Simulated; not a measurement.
Values are calculated unless marked as measured or tabulated.
Db11+, configuration [Xe] 4f14 5d9 5f11 6s2 6p4 (not the ground configuration). Level of theory: scalar-relativistic Kohn-Sham, PBE, spin-polarised, spherical densities, finite nucleus; open shells are filled with parallel spins first (spin-orbit coupling, left out, can overturn this in heavy ions); Fermi nuclear charge, rms radius 5.96 fm (estimated from 0.836 A^(1/3) + 0.57 fm) (a radial shooting solver on a logarithmic mesh with Libxc functionals).

Normalised radial functions P(r) = r R(r), r in bohr:

r            6s up    5f up
0.0005514   0.0882   0.0000
0.0007295   0.1035   0.0000
0.000973    0.1206   0.0000
0.001298    0.1386   0.0000
0.001717    0.1559   0.0000
0.00229     0.1716   0.0000
0.00303     0.1818   0.0000
0.004042    0.1827   0.0000
0.005348    0.1687   0.0000
0.007132    0.1323   0.0001
0.009513    0.0678   0.0003
0.01259    -0.0224   0.0009
0.01679    -0.1328   0.0024
0.02221    -0.2285   0.0062
0.02963    -0.2641   0.0158
0.03951    -0.1798   0.0383
0.05228     0.0303   0.0850
0.06973     0.2833   0.1769
0.09226     0.3613   0.3235
0.1231      0.0963   0.5193
0.1641     -0.3596   0.6800
0.2172     -0.4775   0.6558
0.2896      0.0460   0.3061
0.3832      0.6567  -0.3158
0.5111      0.4771  -0.9614
0.6763     -0.4633  -1.2469
0.902      -1.1839  -1.0791
1.203      -1.0397  -0.6560
1.592      -0.4886  -0.2766
2.123      -0.1153  -0.0695
2.809      -0.0129  -0.0095
3.747      -0.0005  -0.0005

6s up: eigenvalue -258.51 eV, 5 radial nodes at r = 0.0118, 0.0505, 0.131, 0.284, 0.596 bohr, <r> = 1.03 bohr, 90 % of the charge inside 1.44 bohr. 5f up: eigenvalue -208.33 eV, 1 radial node at r = 0.336 bohr, <r> = 0.799 bohr, 90 % of the charge inside 1.20 bohr.

Run time: the run behind this took 0.26 s (wall time) on one thread (processor not recorded).
